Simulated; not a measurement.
Cd II, configuration [Kr] 4d10 5s1 (the NIST ground configuration).

All-electron calculation, Dirac Kohn-Sham, LDA (Slater exchange, Perdew-Wang correlation), spin-unpolarised, spherical densities, finite nucleus; Fermi nuclear charge, rms radius 4.6087 fm. Program: a radial shooting solver on a logarithmic mesh with Libxc functionals.

Energy parts (eV):
part                       energy
total                 -152125.541
kinetic                159470.872
electron-nucleus      -368808.493
Hartree                 61275.942
exchange-correlation    -4063.861

Orbitals (lengths in bohr, moments of r in powers of bohr; <r^-3> diverges for s and p1/2; r(max) is where P^2 peaks; r(90%) holds 90 % of the orbital's charge):
| orbital | occ. | eigenvalue (eV) | <r^2> | r(max) | r(90%) | <r^-3> |
|---|---|---|---|---|---|---|
| 1s1/2 | 2 | -26484.74 | 0.001252 | 0.01970 | 0.0546 | - |
| 2s1/2 | 2 | -3939.398 | 0.02041 | 0.1115 | 0.204 | - |
| 2p1/2 | 2 | -3670.277 | 0.01521 | 0.08598 | 0.182 | - |
| 2p3/2 | 4 | -3478.100 | 0.01653 | 0.09033 | 0.189 | 3747 |
| 3s1/2 | 2 | -740.9752 | 0.1473 | 0.3245 | 0.529 | - |
| 3p1/2 | 2 | -632.9490 | 0.1424 | 0.3106 | 0.527 | - |
| 3p3/2 | 4 | -598.6299 | 0.1513 | 0.3207 | 0.543 | 680.8 |
| 3d3/2 | 4 | -406.6469 | 0.1320 | 0.2638 | 0.527 | 105.5 |
| 3d5/2 | 6 | -399.6653 | 0.1347 | 0.2667 | 0.532 | 99.05 |
| 4s1/2 | 2 | -114.6848 | 0.8759 | 0.7948 | 1.28 | - |
| 4p1/2 | 2 | -79.9513 | 1.010 | 0.8275 | 1.39 | - |
| 4p3/2 | 4 | -74.0539 | 1.080 | 0.8528 | 1.44 | 116.8 |
| 4d3/2 | 4 | -21.1733 | 1.934 | 0.9745 | 2.01 | 11.07 |
| 4d5/2 | 6 | -20.4624 | 1.995 | 0.9856 | 2.05 | 10.23 |
| 5s1/2 | 1 | -13.4499 | 7.809 | 2.227 | 3.87 | - |

The highest occupied level is 5s1/2 at -13.450 eV. Summed over all electrons, <r^2> = 38.27 bohr^2, which gives a Langevin (diamagnetic) susceptibility term of -30.3 x 10^-6 cm^3/mol. The density falls to 0.001 e/bohr^3 at r = 3.85 bohr. The electron density at the nucleus is 1.588e+05 e/bohr^3.

The calculation behind this took 0.12 s of wall time on one thread (processor not recorded).
